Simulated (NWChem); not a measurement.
```tsv
	SMILES	formula	geometry optimised at
A	O=C[Si@@H](O)Cl	CH3ClO2Si	B3LYP/6-31G* (spherical d)
B	Cl[SiH]1OCO1	CH3ClO2Si	B3LYP/6-31G* (spherical d)
C	[SiH2](OC=O)Cl	CH3ClO2Si	B3LYP/6-31G* (spherical d)
D	[Cl][Sn][Cl]	SnCl2, singlet	PBE-D3(BJ)/def2-SVP
```

Task: Rank by dipole moment, lowest first, as NWChem gives it at M06-2X/def2-TZVP; def2 core potentials past Kr. Flexible species stand in one conformer each, which need not be the lowest.

Result: B (1.01 D), C (2.24 D), A (2.88 D), D (3.65 D)
